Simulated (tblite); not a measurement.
Compound: C₅H₇NO₂Si.
Cartesian coordinates in Å at the GFN2-xTB level; atoms count from 1:
```
atom  x, y, z in Å
N1     3.5397    0.2581    0.0529
C2     2.4196    0.1221    0.2319
C3     0.9972   -0.0360    0.4312
C4     0.5224   -1.3142   -0.2785
O5    -0.8233   -1.5830   -0.0179
Si6   -2.0489   -0.5108   -0.0356
C7    -1.2121    1.1973    0.2668
O8    -1.7654    2.1894    0.6756
C9     0.2710    1.2182   -0.0816
H10    0.8090   -0.1496    1.5065
H11    0.6821   -1.2177   -1.3597
H12    1.0971   -2.1747    0.0818
H13   -2.6869   -0.4462   -1.3507
H14   -2.8870   -0.9270    1.0722
H15    0.7324    2.1226    0.3258
H16    0.3455    1.2604   -1.1731
```

Level: GFN2-xTB in tblite, geometry and Hessian alike; calculated harmonic values, unscaled, isolated species. Against measured fundamentals such values can be off by several per cent, at times by over 20. Modes of hydrogen on silicon can be 10 to 20 % off. One conformer, not necessarily the lowest.

Harmonic wavenumbers (cm⁻¹): 44.0, 79.7, 128.5, 147.6, 256.3, 277.5, 314.3, 389.8, 406.8, 483.8, 505.8, 522.3, 575.6, 582.0, 637.9, 706.3, 755.4, 789.8, 866.5, 913.0, 983.5, 1018.2, 1096.8, 1100.4, 1131.3, 1148.2, 1210.6, 1232.9, 1265.4, 1293.5, 1335.4, 1443.9, 1479.9, 1745.2, 2261.5, 2382.5, 2411.6, 2903.8, 2919.3, 2941.8, 2949.6, 2969.1.

A = 2389, B = 1033, C = 750.6 MHz; mass 141.025 u (most abundant isotopes); point group C1, symmetry number 1.

Task: Zero-point energy?

Result: ½Σν̃ = 24304 cm⁻¹ = 290.74 kJ/mol.

Task: What is S at 350 K and 1 bar for an ideal gas of classical rigid rotors and harmonic oscillators?

Result: Translation 173.91, rotation 125.60, vibration 130.15: S = 429.7 J/(mol K).

Task: And Cp and H(350 K) − H(0)?

Result: Cp = 172.93 J/(mol K), of which vibrations give 139.68 (their classical limit is 42 R = 349.2); H(350 K) − H(0) = 35.96 kJ/mol without the zero-point energy, 24.32 from vibrations.

Task: Blend soft modes into free rotors: weight 1/[1 + (100 cm⁻¹/ν̃)⁴] for the oscillator and the rest for a rotor with moment μB/(μ + B), μ = h/(8π²ν), B = 10⁻⁴⁴ kg m². What vibrational entropy results?

Result: 120.18 J/(mol K) in place of 130.15, which changes −T·S at 350 K by +3.49 kJ/mol.

Task: What must be added to the electronic energy to get the Gibbs energy at 350 K and 1 bar?

Result: ZPE + [H(350 K) − H(0)] − T·S = 290.74 + 35.96 − 150.38 = 176.32 kJ/mol.

Task: How do the functions run with temperature in this model?

Result: 
```
 T (K)  S (J/(mol K))  Cp (J/(mol K))  H − H(0) (kJ/mol)  G − H(0) (kJ/mol)  ln q(vib)
   150          321.2            92.2               9.21             -38.97       2.61
   250          378.2           134.3              20.55             -73.99       4.92
298.15          403.5           153.6              27.49             -92.82       6.06
   400          453.9           190.0              45.04            -136.52       8.49
   600          541.6           242.8              88.68            -236.30      13.19
   900          650.2           291.4             169.48            -415.68      19.75
```

q(vib) and H(0) count from the zero-point level.

Hindered rotation and anharmonicity are outside this model. Other conformers, if any are populated, would add a mixing term that is left out. The structure is chiral; the term R ln 2 for an equal mix with its mirror image is left out.

The run took 0.58 s of wall time on an Arm Neoverse V1 with one thread, shared host with 32 logical CPUs at a one-minute load of 11. This covers the Hessian and the dipole derivatives.
